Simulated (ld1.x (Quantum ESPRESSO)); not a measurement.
# Pseudopotential generation for Zn (Z = 30): PAW, PW91, scalar-relativistic.

Input for ld1.x (Quantum ESPRESSO) 7.5:

```
&input
   title='Zn', zed=30., rel=1, dft='PW91', iswitch=3,
   config='[Ar] 3d10 4s0 4p0',
   nld=3, rlderiv=1.60, eminld=-13.0, emaxld=5.0, deld=0.04
 /
 &inputp
   pseudotype=3, lpaw=.true., tm=.true., lloc=-1, rcloc=1.05,
   nlcc=.true., new_core_ps=.true.,
   which_augfun='BESSEL', rmatch_augfun=0.75,
   file_pseudopw='Zn.UPF', file_wfcaegen='ae.wfc', file_wfcncgen='nc.wfc', file_beta='beta', file_chi='chi', file_wfcusgen='us.wfc'
 /
6
3S  1  0   2.00   0.00  0.90  0.90  0.0
4S  2  0   0.00   0.00  0.90  0.90  0.0
3P  2  1   6.00   0.00  1.25  1.45  0.0
4P  3  1   0.00   0.00  1.25  1.45  0.0
3D  3  2  10.00   0.00  1.25  1.30  0.0
3D  3  2   0.00   0.95  1.25  1.30  0.0
 &test
   configts(1)='3s2 3p6 3d10 4s0 4p0'
 /
```

Command:

```bash
ld1.x < Zn.in > Zn.out
```

Output (shortened: banner, matrices, multipoles, cross overlaps and the repeated all-electron block are left out):

```
[... start of the log left out ...]
     normalization and overlap integrals

     s(1S/1S) =  1.000000  <r> =   0.0503  <r2> =    0.0034  r(max) =   0.0329
     s(2S/2S) =  1.000000  <r> =   0.2262  <r2> =    0.0604  r(max) =   0.1894
     s(2P/2P) =  1.000000  <r> =   0.1982  <r2> =    0.0482  r(max) =   0.1513
     s(3S/3S) =  1.000000  <r> =   0.6817  <r2> =    0.5372  r(max) =   0.5908
     s(3P/3P) =  1.000000  <r> =   0.7138  <r2> =    0.6021  r(max) =   0.5908
     s(3D/3D) =  1.000000  <r> =   0.8800  <r2> =    1.0198  r(max) =   0.5691
     s(4S/4S) =  1.000000  <r> =   2.2255  <r2> =    5.6367  r(max) =   1.8895
     s(4P/4P) =  1.000000  <r> =   2.6963  <r2> =    8.2846  r(max) =   2.3078

     ------------------------ End of All-electron run ------------------------

     --------------------- Generating PAW atomic setup --------------------

      Generating local potential from pseudized AE potential:
      Matching radius rcloc =   1.0500

      Local pseudo, rcloc= 1.050 Estimated cut-off energy=    21.73 Ry

      Computing core charge for nlcc:

       r > 0.31 : true rho core
      Core charge pseudized with two Bessel functions
      Integrated core pseudo-charge :   7.67
      Wfc-us  3P rcutus= 1.453  Estimated cut-off energy=    41.18 Ry
      Wfc-us  4P rcutus= 1.453  Estimated cut-off energy=    78.51 Ry
      Wfc-us  3D rcutus= 1.315  Estimated cut-off energy=    67.48 Ry
      Wfc-us  3D rcutus= 1.315  Estimated cut-off energy=   121.38 Ry

 %%%%%%%%%%%%%%%%%%%%%%%%%%%%%%%%%%%%%%%%%%%%%%%%%%%%%%%%%%%%%%%%%%%%%%%%%%%%%%
     Error in routine invmat (1):
     error in DGETRF
 %%%%%%%%%%%%%%%%%%%%%%%%%%%%%%%%%%%%%%%%%%%%%%%%%%%%%%%%%%%%%%%%%%%%%%%%%%%%%%

     stopping ...
```

The run stopped because a PAW channel has rcut = rcutus, so it is not pseudised and its block of the matrix B = ⟨φ|χ⟩ is zero.

The run took about 0.08 s on one core of a shared server CPU.
